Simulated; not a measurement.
Values are calculated unless marked as measured or tabulated.
Task: The tennessine ion Ts11+ is in [Rn] 5f14 6d6. Level of theory: non-relativistic Kohn-Sham, PBE, spin-polarised, spherical densities, point nucleus (a radial shooting solver on a logarithmic mesh with Libxc functionals). Open shells are filled with parallel spins first. One electron is removed from 6s, 5f, 6p, 6d in turn, with full relaxation. Which removal costs least, and what does each cost?

Result: 6d 188.38 eV; 6p 245.92 eV; 6s 279.38 eV; 5f 343.67 eV. The 6d electron leaves first.

Cost: 5 timed runs behind this took 0.2 to 0.22 s of wall time each (median 0.21 s), on one thread (processor not recorded).
